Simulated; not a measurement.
Reactions of C2H5BrSi (`[SiH3]C=CBr`).

Calculated with an electronic-structure code (gas phase, PBE0-D4/def2-TZVP geometries, no zero-point term in ΔE). CBS: MP2 limit from def2 TZ/QZ plus the TZ coupled-cluster correction, frozen cores. This one scheme is used for every species. Double bonds are as drawn, so ΔE can hold a change between cis and trans. Functionals use def2-TZVPP. B3LYP here is the variant with VWN-RPA as its local correlation; programs differ in this. Elements past krypton have def2 core potentials. For Br, Ge, Mg, Sc, Sn outer-core shells are correlated without core-valence functions, which leaves a few kJ/mol of doubt a bond. Scalar relativity is left out up to krypton. One conformer a species, not always the lowest.

| reaction | B3LYP-D4 (kJ/mol) | PBE-D4 (kJ/mol) | CCSD(T)/CBS(def2) (kJ/mol) |
| --- | --- | --- | --- |
| `[SiH3]/C=C/Br` + HBr → `Br/C=C\Br` + SiH₄ | 59 | 55 | 62 |
| `[SiH3]/C=C/Br` + HCl → `[SiH3]/C=C/Cl` + HBr | 3 | 2 | 6 |
| `[SiH3]/C=C/Br` + `[OH][Mg][O][SiH3]` → `[SiH3][O][Mg][O][SiH3]` + `C=CBr` | -114 | -99 | -119 |
| `[SiH3]/C=C/Br` + H₂O → `O/C=C/[SiH3]` + HBr | -4 | -4 | 7 |
| `[SiH3]/C=C/Br` + `O[SiH3]` → `[SiH3]O/C=C\Br` + SiH₄ | 64 | 65 | 76 |
| `[SiH3]/C=C/Br` + `[OH][GeH3]` → `[SiH3][O][GeH3]` + `C=CBr` | -96 | -80 | -96 |
| `[SiH3]/C=C/Br` + `[NH2][SnH2][OH]` → `[OH][SnH2][NH][SiH3]` + `C=CBr` | -58 | -48 | -60 |
| `[SiH3]/C=C/Br` + `CB(O)S` → `CB(S)O[SiH3]` + `C=CBr` | -82 | -65 | -79 |
| `[SiH3]/C=C/Br` + `[OH][Sc]([F])[Cl]` → `[F][Sc]([Cl])[O][SiH3]` + `C=CBr` | -102 | -87 | -105 |
| `[SiH3]/C=C/Br` + `FCBr` → `FC([SiH3])Br` + `C=CBr` | 24 | 24 | 22 |

Largest T1 diagnostic: 0.016, for `[OH][Sc]([F])[Cl]`.

Wall times of runs on species here (2 to 12 atoms): PBE-D4/def2-TZVPP single point (23 runs), 0.25 to 3.6 s each on 2 to 4 threads; PBE0-D4/def2-TZVP vibrational analysis (19 runs), 0.8 s to 3.1 min each on 2 to 4 threads, plus one NVIDIA H100 GPU for one of the runs. They ran on various AMD EPYC, Arm Neoverse and Intel Xeon processors (where recorded). Some hosts and some GPUs were shared, so the times are rough. The program was a development build.
